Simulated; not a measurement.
A structure relaxed at PBE-D4/def2-SVP, charge 0, singlet:

```xyz
7

Nb   -0.336   -0.579    0.257
C     0.461    0.935   -0.574
H     0.050    1.959   -0.465
H     1.410    0.868   -1.144
Cl    0.327   -2.411   -0.939
Cl   -2.556   -0.096    0.516
Cl    0.644   -0.677    2.349
```

Q: Give its formula, name or SMILES and point group.

A: Nb(CH2)Cl3 (CH₂Cl₃Nb). Point group Cs (tolerance 0.1 Å).

Q: Summarise the bond lengths by kind (pairs closer than 1.2 times the sum of covalent radii, bridged metal pairs left out).

A: 3 × Cl–Nb 2.29 to 2.31 Å; 1 × C–Nb 1.90 Å; 2 × C–H 1.11 Å. The metal has 4 neighbours: C 1.90 Å, Cl 2.29 Å, Cl 2.29 Å, Cl 2.31 Å.

In the def2 sets Nb takes a core potential; there is no spin–orbit coupling. The restricted singlet is unstable towards broken spin symmetry in Hartree–Fock (as tested in another run); at PBE-D4/def2-SVP this wasn't settled.

The PBE-D4/def2-SVP relaxation behind this (7 atoms in its input) took 6.5 s of wall time on 4 threads of Intel Xeon Platinum 8488C. The host was shared with other jobs. The program was a development build.
